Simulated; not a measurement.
Task: The mean radii <r> (bohr) of the occupied orbitals of an atom or ion are listed with their occupations. Calculated with a radial shooting solver on a logarithmic mesh with Libxc functionals: Dirac Kohn-Sham, PBE, spin-unpolarised, spherical densities, finite nucleus; Fermi nuclear charge, rms radius of each element as measured or else 0.836 A^(1/3) + 0.57 fm.

| orbital | occ. | <r> |
|---|---|---|
| 1s1/2 | 2 | 0.009997 |
| 2s1/2 | 2 | 0.04099 |
| 2p1/2 | 2 | 0.03187 |
| 2p3/2 | 4 | 0.04508 |
| 3s1/2 | 2 | 0.1085 |
| 3p1/2 | 2 | 0.1003 |
| 3p3/2 | 4 | 0.1239 |
| 3d3/2 | 4 | 0.1056 |
| 3d5/2 | 6 | 0.1120 |
| 4s1/2 | 2 | 0.2330 |
| 4p1/2 | 2 | 0.2284 |
| 4p3/2 | 4 | 0.2715 |
| 4d3/2 | 4 | 0.2630 |
| 4d5/2 | 6 | 0.2745 |
| 4f5/2 | 6 | 0.2539 |
| 4f7/2 | 8 | 0.2593 |
| 5s1/2 | 2 | 0.4622 |
| 5p1/2 | 2 | 0.4700 |
| 5p3/2 | 4 | 0.5552 |
| 5d3/2 | 4 | 0.5888 |
| 5d5/2 | 6 | 0.6146 |
| 6s1/2 | 2 | 0.9539 |
| 6p1/2 | 2 | 1.022 |
| 5f5/2 | 6 | 0.7230 |
| 5f7/2 | 8 | 0.7408 |
| 6p3/2 | 4 | 1.262 |
| 6d3/2 | 4 | 1.719 |
| 7s1/2 | 1 | 2.506 |
| 6d5/2 | 5 | 1.876 |
| 7p1/2 | 1 | 3.335 |

Name the element and its charge. Open shells, if any, fill j = l - 1/2 first.

Result: Z = 111, roentgenium, charge 0: Rg in [Rn] 5f14 6d9 7s1 7p1. The 1s radius gives Z: for a bare nucleus <r> = (2 gamma + 1)/(2Z) with gamma = sqrt(1 - (Z/c)^2), 0.009788 bohr for Z = 111, and screening makes it slightly larger (0.009997 here). The occupations add up to 111, and the charge is Z minus that.

Run time: the calculation behind this needed 0.23 s of wall time on one thread (processor not recorded).
